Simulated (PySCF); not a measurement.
Job file and geometry (Å, from GFN2-xTB) of an NMR shielding run on SMILES [SiH3][SiH2]Oc1cc[se]c1, C4H8OSeSi2, GIAO PBE0/pcSseg-1 NMR shielding, non-relativistic, gas phase in PySCF 2.14.0, density-fitted response routines; density fitting, a coarse starting grid and PySCF grid level 2 are the driver's defaults:

```
$ OMP_NUM_THREADS=1 python probes_run.py task.json out

{"job": {"kind": "nmr", "xc": "PBE0", "basis": "pcSseg-1"}, "charge": 0, "multiplicity": 1}
Si     2.549064    -0.978515     0.236353
Si     1.675210     1.142882    -0.023938
O      0.099766     1.184571     0.420244
C     -0.955157     0.453023     0.035923
C     -2.188620     0.535039     0.747092
C     -3.171400    -0.255539     0.256057
Se    -2.618602    -1.228510    -1.220431
C     -0.973173    -0.407377    -1.021601
H      2.923507    -1.593297    -1.043726
H      3.757848    -0.977763     1.064486
H      1.607739    -1.912154     0.868073
H      1.780375     1.634173    -1.407576
H      2.133914     2.189421     0.884356
H     -2.301768     1.180990     1.600243
H     -4.171747    -0.345644     0.638573
H     -0.154558    -0.612358    -1.686492
```

Question: Write the output of this run.

Answer: 
```
coarse grid: 65832 points
cycle   1  E = -3211.7955419898  dE =  2.463e-01  |g| = 9.412e-01  |ddm| = 4.061e+00
cycle   2  E = -3211.6501511299  dE =  1.454e-01  |g| = 1.159e+00  |ddm| = 1.627e+00
cycle   3  E = -3211.8703406537  dE = -2.202e-01  |g| = 2.949e-01  |ddm| = 1.375e+00
cycle   4  E = -3211.8879446335  dE = -1.760e-02  |g| = 9.279e-02  |ddm| = 3.555e-01
cycle   5  E = -3211.8898329186  dE = -1.888e-03  |g| = 2.848e-02  |ddm| = 9.742e-02
cycle   6  E = -3211.8900060691  dE = -1.732e-04  |g| = 7.299e-03  |ddm| = 2.707e-02
cycle   7  E = -3211.8900167317  dE = -1.066e-05  |g| = 3.261e-03  |ddm| = 1.030e-02
cycle   8  E = -3211.8900195868  dE = -2.855e-06  |g| = 8.246e-04  |ddm| = 3.487e-03
final grid: 135944 points
cycle   9  E = -3211.8900314949  dE =  3.234e-07  |g| = 1.434e-03  |ddm| = 2.508e-03
cycle  10  E = -3211.8900301461  dE =  1.349e-06  |g| = 2.667e-03  |ddm| = 3.400e-03
cycle  11  E = -3211.8900320176  dE = -1.871e-06  |g| = 1.965e-04  |ddm| = 2.320e-03
cycle  12  E = -3211.8900320280  dE = -1.042e-08  |g| = 2.223e-05  |ddm| = 2.118e-04
cycle  13  E = -3211.8900320282  dE = -1.146e-10  |g| = 7.656e-06  |ddm| = 2.794e-05
converged SCF energy = -3211.8900320282

GIAO shielding tensors (ppm)
atom      isotropic    diamagn.    paramagn.     s11        s22        s33       span
  0 Si     474.504     881.091    -406.587    464.574    474.991    483.947     19.373
  1 Si     376.376     880.469    -504.093    304.516    358.432    466.180    161.664
  2 O      250.595     398.294    -147.699    132.211    275.086    344.487    212.276
  3 C       26.530     247.276    -220.746    -45.413     38.406     86.597    132.010
  4 C       56.245     251.167    -194.923    -21.677     47.509    142.902    164.579
  5 C       45.325     258.227    -212.902    -53.629     37.643    151.961    205.590
  6 Se    1260.969    2996.928   -1735.959    918.378   1426.043   1438.486    520.108
  7 C       75.679     257.549    -181.870      5.893     72.219    148.924    143.031
  8 H       28.191      29.543      -1.352     24.619     26.490     33.462      8.843
  9 H       28.416      28.887      -0.471     24.834     25.698     34.718      9.884
 10 H       28.055      30.104      -2.049     24.023     28.363     31.779      7.755
 11 H       26.041      29.542      -3.501     22.881     24.432     30.811      7.930
 12 H       26.238      29.298      -3.060     21.835     25.234     31.645      9.810
 13 H       24.722      30.576      -5.855     21.052     25.607     27.506      6.454
 14 H       24.079      30.060      -5.981     21.226     22.974     28.037      6.810
 15 H       25.696      33.366      -7.670     21.702     25.672     29.713      8.010
```

Relativistic effects, spin–orbit coupling among them, are left out; they matter for Se and for the light atoms bonded to it.

Size and cost of the density-fitted run: 214 basis functions, 98 s wall time on 1 thread of an Arm Neoverse N1, shared host; peak memory 0.95 GiB.
